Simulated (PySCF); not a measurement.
**Radial density of Ac⁺ (actinium, charge +1)**

r2SCAN, [Rn] 7s2, closed-shell 1S. Computed with PySCF 2.14 in cc-pVTZ-X2C (11s10p8d6f3g1h, 161 functions), with the spin-free X2C one-electron Hamiltonian (Gaussian nucleus).

```tsv
r (bohr)	4πr²ρ (e/bohr)
0.0181	111.2
0.0305	147.5
0.0513	167.0
0.0863	138.2
0.145	153.6
0.244	102.0
0.411	84.62
0.691	35.32
1.16	14.50
1.95	5.546
3.29	1.187
5.53	0.2557
9.30	0.002688
```

Densities and radii are taken from the X2C orbitals without a picture-change correction, which distorts them close to the nucleus.

Spin-orbit coupling, which splits the p, d and f shells strongly at this Z, is absent.

Cost: the PySCF run behind this took 5.9 s of wall time on 2 threads of Intel Xeon Platinum 8488C. The host was shared with other jobs, which can slow a run. Work shared with other runs, such as the integrals, isn't counted.
